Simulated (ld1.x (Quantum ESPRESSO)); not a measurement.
## What the settings do to the PAW potential of cadmium

Base potential:

- Element: Cd
- Generator: ld1.x (Quantum ESPRESSO) 7.5
- Type: PAW
- Functional: PBEsol
- Relativity: scalar-relativistic
- Frozen core: [Ar] 3d10
- Valence charge: 20
- Reference configuration: 4s2 4p6 4d10 5s1.5 5p0.5
- Partial waves: 4s (bound): rcut 1.15, rcutus 1.40 bohr; 5s (bound): rcut 1.15, rcutus 1.40 bohr; 4p (bound): rcut 1.40, rcutus 1.95 bohr; 5p (bound): rcut 1.40, rcutus 1.95 bohr; 4d (bound): rcut 1.55, rcutus 1.85 bohr; 4d channel at -0.2 Ry: rcut 1.55, rcutus 1.85 bohr
- Local potential: all-electron potential smoothed inside 1.90 bohr (lloc = -1)
- Core correction: Bessel-smoothed model core, default radius (core density twice the valence density)
- Augmentation charge: BG, radius 0.90 bohr

All-electron outer shells of the reference configuration (PBEsol, scalar-relativistic, ld1.x):

```
shell  level (eV)  outermost node (bohr)  outermost maximum (bohr)
   3p     -602.00                   0.14                      0.32
   3d     -394.66                      –                      0.27
   4s     -106.85                   0.43                      0.79
   4p      -67.94                   0.43                      0.84
   4d      -12.74                   0.42                      0.98
   5s       -6.38                   1.06                      2.32
   5p       -1.64                   1.19                      3.21
```

Cutoffs, loose and tight: the cutoffs (Ry, on a coarse ladder) from which the occupation-weighted sum of valence levels, in a spherical-Bessel basis at the reference potential, stays within 10 and 1 mRy of its value at 400 Ry. They do not see the model core or the augmentation charge, which bear on the density cutoff. Test errors are all-electron minus pseudo excitation energies from the reference, over the configurations 4s2 4p6 4d10 5s2 5p0; 4s2 4p6 4d10 5s1 5p0; 4s2 4p6 4d10 5s0 5p0; 4s2 4p6 4d9 5s0 5p0; 4s2 4p6 4d8 5s0 5p0; 4s2 4p6 4d10 5s1.5 5p0; 4s2 4p6 4d9 5s2 5p0. A dash means not determined; rows that change the core or the reference have their own tests. The largest error is taken over the tests solved by every variant that gives reliable tests at all: 4s2 4p6 4d10 5s1 5p0; 4s2 4p6 4d10 5s2 5p0; 4s2 4p6 4d9 5s0 5p0.

Cutoffs are not given where the Bessel-basis levels miss the radial ones by over 6 mRy, ghosts where they miss by over 20 mRy; a channel whose overlap is not positive is not tested.

A file whose overlap is not positive is unfit for use, and its test errors describe a broken file.

| change | outcome | cutoff, loose | cutoff, tight | bound ghosts | largest test error (meV) |
| --- | --- | --- | --- | --- | --- |
| base | generated | 45 Ry | 70 Ry | none | +7.9 |
| all radii but the core radius scaled by about 0.76 (s 1.06, p 1.48, d 1.42 bohr, rcut 0.88/1.06/1.18); local potential all-electron potential smoothed inside 1.46 bohr (lloc = -1); augmentation BG, radius 0.68 bohr | failed: new_paw_hamiltonian: negative rho | – | – | – | – |
| all radii but the core radius scaled by about 0.84 (s 1.18, p 1.64, d 1.56 bohr, rcut 0.96/1.18/1.30); local potential all-electron potential smoothed inside 1.60 bohr (lloc = -1); augmentation BG, radius 0.76 bohr | generated, overlap not positive | – | – | not determined (overlap not positive) | -33 |
| all radii but the core radius scaled by about 0.94 (s 1.32, p 1.84, d 1.74 bohr, rcut 1.08/1.32/1.46); local potential all-electron potential smoothed inside 1.78 bohr (lloc = -1); augmentation BG, radius 0.84 bohr | generated | 50 Ry | 80 Ry | none | -137 |
| all radii but the core radius scaled by about 1.13 (s 1.58, p 2.20, d 2.10 bohr, rcut 1.30/1.58/1.76); local potential all-electron potential smoothed inside 2.16 bohr (lloc = -1); augmentation BG, radius 1.02 bohr | failed: run_pseudo: Errors in PS-KS equation | – | – | – | – |
| all radii but the core radius scaled by about 1.22 (s 1.70, p 2.38, d 2.26 bohr, rcut 1.40/1.70/1.90); local potential all-electron potential smoothed inside 2.32 bohr (lloc = -1); augmentation BG, radius 1.10 bohr | failed: new_paw_hamiltonian: negative rho | – | – | – | – |
| all radii but the core radius scaled by about 1.28 (s 1.80, p 2.50, d 2.36 bohr, rcut 1.48/1.80/1.98); local potential all-electron potential smoothed inside 2.44 bohr (lloc = -1); augmentation BG, radius 1.16 bohr | failed: new_paw_hamiltonian: negative rho | – | – | – | – |
| all radii but the core radius scaled by about 1.37 (s 1.92, p 2.68, d 2.54 bohr, rcut 1.58/1.92/2.14); local potential all-electron potential smoothed inside 2.62 bohr (lloc = -1); augmentation BG, radius 1.24 bohr | failed: new_paw_hamiltonian: negative rho | – | – | – | – |

Reading the sweep of the scale of all radii but the core radius (base = 1) (base included, trends over the rows without a ghost): The generation fails at 0.76, 1.13, 1.22, 1.28, 1.37.

Time and hardware: 8 timed runs behind this (5 unconverged or failed) lasted 0.27 to 4 s of wall time each (median 0.76 s), on one thread (processor not recorded).
